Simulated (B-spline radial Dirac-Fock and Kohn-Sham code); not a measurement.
# X-ray scattering factor of Po²⁵⁺

System: polonium as Po²⁵⁺, [Kr] 4d10 4f13.

Input file task.json (cfg lists n, l and occupation; rrms is the nuclear radius in fm):

```json
{"items": [{
  "Z": 84,
  "q": 25,
  "cfg": [[1, 0, 2], [2, 0, 2], [2, 1, 6], [3, 0, 2], [3, 1, 6], [3, 2, 10], [4, 0, 2], [4, 1, 6], [4, 2, 10], [4, 3, 13]],
  "A": 209,
  "rrms": 5.5628,
  "do": ["scatter"],
  "s": [0.0, 0.05, 0.1, 0.15, 0.2, 0.25, 0.3, 0.35, 0.4, 0.45, 0.5, 0.6, 0.7, 0.8, 0.9, 1.0, 1.1, 1.2, 1.4, 1.6, 1.8, 2.0, 2.5, 3.0, 3.5, 4.0, 5.0, 6.0],
  "pz": [0, 0.1, 0.15, 0.21, 0.31, 0.45, 0.66, 0.96, 1.4, 2.0, 3.0, 4.3, 6.3, 9.2, 13.0, 20.0, 29.0, 42.0, 61.0, 89.0, 130.0],
  "hv_scatter": [5000, 17479.3, 20000, 30000, 50000, 100000, 500000, 1000000]
}]}
```

Command: `python xray_run.py task.json out`

Method: relativistic Hartree-Fock (Dirac-Fock) wave functions, averaged over the configuration. Computed with a B-spline atomic structure program. f₀ is the Fourier transform of the spherical electron density, S the Waller-Hartree incoherent function, and s = sin θ/λ.

```tsv
s (Å⁻¹)	f₀	S
0	59.000	0.000
0.05	58.886	0.083
0.1	58.546	0.329
0.15	57.986	0.731
0.2	57.215	1.280
0.25	56.248	1.962
0.3	55.099	2.760
0.35	53.788	3.656
0.4	52.335	4.633
0.45	50.763	5.673
0.5	49.093	6.758
0.6	45.555	9.001
0.7	41.896	11.262
0.8	38.275	13.470
0.9	34.817	15.586
1	31.615	17.593
1.1	28.729	19.489
1.2	26.186	21.281
1.4	22.114	24.599
1.6	19.219	27.623
1.8	17.189	30.394
2	15.715	32.918
2.5	13.073	38.122
3	10.819	41.900
3.5	8.819	44.672
4	7.257	46.807
5	5.441	49.932
6	4.573	52.098
```

f₀ starts at the number of electrons, 59, and has fallen to half at s ≈ 1.07 Å⁻¹. The sum of ⟨r²⟩ over the electrons is 6.197 bohr².
